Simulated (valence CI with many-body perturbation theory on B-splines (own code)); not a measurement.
**Valence orbitals of U⁺**

Calculated by valence CI with perturbative core correlation (CI+MBPT): five valence electrons over a frozen Dirac-Fock core [Rn], radial functions for each j: 7 s, 7 p, 7 d, 7 f, 4 g, 2 h, with the one-electron correlation potential Σ1 (screened to all orders), the two-electron term Σ2, the three-electron term Σ3, Breit, model QED; selected single and double excitations, second order for the rest (own B-spline code, finite nucleus).

Against measured spectra of neutral and singly charged lanthanides and actinides this method errs by a few hundred cm⁻¹ within a configuration and by up to about 5,000 between configurations. Among the levels kept, up to 1800 cm⁻¹ of a level comes from second order outside the variational space, and about a tenth of that is noise between levels of different J, which matters for small intervals. Only levels of the ground parity were solved; by the run's estimate the other parity begins above the list, which can be wrong where configurations are misplaced.

These are the spectroscopic orbitals of the CI (the correlating ones are not listed), shaped by the core and the other valence electrons. h is the expectation value of the core's Dirac-Fock operator, without the valence repulsion; Σ1 is computed up to l = 3 at one energy for each symmetry, that of its lowest orbital but kept below the first core excitation, so for empty shells it is not the orbital's own correlation shift; Breit and QED include the response of the core.

```
Orbital  h (hartree)  Σ1 (cm⁻¹)  Breit (cm⁻¹)  QED (cm⁻¹)  ⟨r⟩ (bohr)
  7s1/2       -1.467      -4667          40.4        74.3       3.942
  8s1/2     -0.75205      -1029          11.4        19.9       8.198
  9s1/2     -0.46184       -415           4.9         8.7       13.84
  7p1/2      -1.2134      -2492          51.2         0.4       4.694
  8p1/2     -0.63881       -617          15.7         0.1       9.616
  9p1/2     -0.41417       -299           8.0         0.1       15.33
  7p3/2      -1.1211      -1734          14.3         2.3       5.105
  8p3/2     -0.60327       -460           4.7         0.8       10.18
  9p3/2     -0.39945       -235           3.2         0.4       15.80
  6d3/2      -1.6799      -8837         -32.6       -53.4       2.980
  7d3/2     -0.70892       -832          -2.0        -5.4       8.392
  8d3/2     -0.44439       -384          -0.7        -2.7       14.26
  6d5/2      -1.6362      -7582         -74.3       -39.9       3.087
  7d5/2     -0.69771       -755          -7.2        -4.2       8.543
  8d5/2     -0.43975       -352          -3.3        -2.1       14.41
  5f5/2      -2.1366     -26394          -737        -238       1.529
  6f5/2     -0.61418       -307          -5.3        -1.8       9.163
  5f7/2      -2.0992     -25128          -873        -208       1.576
  6f7/2     -0.60981       -313          -7.2        -1.7       9.238
  5g7/2     -0.40734                      0.0         0.0       13.36
  5g9/2     -0.40737                      0.0         0.0       13.36
```

Among the shells of the start configuration 5f3 7s2, Σ1 is largest in size for 5f5/2, where it is 5.6 % of h.

Lowest root of each symmetry, sizes in configuration state functions:

| J | Parity | Roots | Reference | Variational | Second order | Change by selected CI (cm⁻¹) | Change by second order (cm⁻¹) |
| --- | --- | --- | --- | --- | --- | --- | --- |
| 1/2 | odd | 3 | 50 | 36911 | 1909705 | -10727 | -279 |
| 3/2 | odd | 6 | 92 | 33249 | 4187949 | -11863 | -774 |
| 5/2 | odd | 8 | 119 | 31880 | 4683858 | -9671 | -739 |
| 7/2 | odd | 10 | 129 | 32210 | 3705463 | -9991 | -831 |
| 9/2 | odd | 11 | 122 | 31864 | 3543156 | -9790 | -812 |
| 11/2 | odd | 10 | 103 | 32608 | 4042862 | -8532 | -540 |
| 13/2 | odd | 8 | 78 | 35757 | 4560521 | -9341 | -534 |
| 15/2 | odd | 6 | 53 | 38797 | 3543762 | -8894 | -603 |
| 17/2 | odd | 3 | 31 | 38261 | 3373788 | -8726 | -620 |
| 19/2 | odd | 1 | 16 | 38602 | 3190665 | -9086 | -273 |

Run time: the run behind this needed 30 min of wall time on one thread of Arm Neoverse V1. The host was shared with other jobs, which can slow a run.
